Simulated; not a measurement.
Reactions of CH6GeOSi, SMILES `O=[CH][GeH2][SiH3]`.

Gas-phase electronic energies from the program, PBE0-D4/def2-TZVP geometries. CCSD(T)/CBS is the MP2 limit (def2-TZVPP, def2-QZVPP) plus CCSD(T) − MP2 in def2-TZVPP, frozen cores. This one scheme is used for every species, atoms too. Functionals use def2-TZVPP. No spin–orbit coupling; open shells (•) take unrestricted orbitals. Spin–orbit coupling would lower the free atoms: a little for C, O, Si; clearly for Ge. For Br, Ge, Se outer-core shells are correlated without core-valence functions, so the limit isn't a true one: a few kJ/mol of doubt a bond, and 10 to 20 or more in all where bonds break to atoms. Scalar relativity is left out up to krypton. Each species was taken in one conformer, which may not be the lowest.

```tsv
reaction	PBE0-D4 (kJ/mol)	CCSD(T)/CBS(def2) (kJ/mol)
`O=[CH][GeH2][SiH3]` + NH₃ → `[NH2][GeH2][CH]=O` + SiH₄	29	20
`O=[CH][GeH2][SiH3]` + H₂Se → `O=[CH][GeH2][SeH]` + SiH₄	-39	-43
`O=[CH][GeH2][SiH3]` → C• + Ge• + 6 H• + O• + Si•	3182	3214
`O=[CH][GeH2][SiH3]` + `[AlH2][NH][SiH3]` → `[AlH2][N]([SiH3])[SiH3]` + `O=[CH][GeH3]`	-22	-33
`O=[CH][GeH2][SiH3]` + `[F][AlH][SH]` → `[F][AlH][S][SiH3]` + `O=[CH][GeH3]`	-35	-39
`O=[CH][GeH2][SiH3]` + `CB(O)S` → `CB(S)O[SiH3]` + `O=[CH][GeH3]`	-49	-64
`O=[CH][GeH2][SiH3]` + `[OH][Al]([OH])[Br]` → `[OH][Al]([Br])[O][SiH3]` + `O=[CH][GeH3]`	-70	-86
`O=[CH][GeH2][SiH3]` + H₂S → `[SiH3][GeH2][SH]` + `C=O`	-65	-65
`O=[CH][GeH2][SiH3]` + HCl → `[SiH3][GeH2][Cl]` + `C=O`	-90	-91
`O=[CH][GeH2][SiH3]` → `O=[CH][GeH3]` + `[SiH2]`	274	257
```

Largest T1 diagnostic: 0.015, for `C=O`.

Wall-clock times of runs on species here (2 to 12 atoms): PBE0-D4/def2-TZVPP single point (21 runs), 0.2 to 6.5 s each; MP2/def2-QZVPP single point (13 runs), 14 to 39 s each; PBE0-D4/def2-TZVP relaxation (21 runs), 0.6 s to 3.4 min each; PBE0-D4/def2-TZVP vibrational analysis (18 runs), 0.9 s to 3.4 min each. They ran on 2 to 4 threads of various AMD EPYC, Arm Neoverse and Intel Xeon processors (where recorded). Some hosts were shared, and the program was a development build.
